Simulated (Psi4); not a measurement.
C$_{3}$H$_{11}$AlO, triplet, at a GFN2-xTB geometry (such geometries of metal compounds can be far from the true shape) (a higher spin typed on purpose: for a closed-shell molecule this is an excited state); HF/STO-3G run with Psi4.

Starting point, a job that works:

Psi4 was given this input:
```
memory 2 GB

molecule {
0 3
  Al    0.05814872   -0.68859355   -0.14483192
  C     1.27096724    0.87804515   -1.06486518
  H     2.33077306    0.74748280   -0.89608547
  H     0.94765779    1.85868433   -0.73040790
  H     1.03254394    0.73804567   -2.11170529
  C     1.49979497   -0.21781381    1.47134474
  H     1.71703495    0.80833994    1.76291565
  H     2.42058536   -0.72152990    1.19138237
  H     1.04116652   -0.75212693    2.30360716
  C    -1.49003158   -0.30049849   -1.49662563
  H    -1.75923201    0.74068993   -1.72039361
  H    -2.41121023   -0.80993780   -1.18749397
  H    -1.20168616   -0.75521844   -2.44918483
  O    -1.19980081    0.40647946    1.19325913
  H    -1.97186072    0.75902959    0.74104843
  H    -0.98768307    0.92802433    1.97393601
}

set basis sto-3g
set reference uhf

energy('scf')
print_variables()
```

It converges to -431.29567 Eh.

Edit:
```diff
-  C     1.49979497   -0.21781381    1.47134474
+C     1,49979497   -0.21781381    1.47134474
```

### Question
What does the program do after this edit?

### Answer
A coordinate of atom 6 has a decimal comma. The program stops before any SCF cycle: `qcelemental.exceptions.MoleculeFormatError: Unprocessable Molecule remnants under [psi4, xyz, xyz+, psi4+]:`.

Edit:
```diff
-  H    -0.98768307    0.92802433    1.97393601
+H    -1.10434783    0.64117465    1.54456373
 }
```

### Question
Predict the outcome of the edited job.

### Answer
Atom 16 was placed far too close to atom 14. The run ends without an error, but with the wrong result: -429.75548 Eh against -431.29567 Eh for the correct input (966.5 kcal/mol). Signs: nuclear repulsion 237.64 Eh in place of 231.46 Eh.

Edit:
```diff
-  C     1.49979497   -0.21781381    1.47134474
+Cc     1.49979497   -0.21781381    1.47134474
```

### Question
Predict the outcome of the edited job.

### Answer
The element symbol of atom 6 was typed as Cc. The program stops before any SCF cycle: `qcelemental.exceptions.NotAnElementError: Cc`.

Edit:
```diff
-  C     1.49979497   -0.21781381    1.47134474
+C     1.49979497   -0.21781381
```

### Question
Predict the outcome of the edited job.

### Answer
The z coordinate of atom 6 was lost. The program stops before any SCF cycle: `qcelemental.exceptions.MoleculeFormatError: Unprocessable Molecule remnants under [psi4, xyz, xyz+, psi4+]:`.
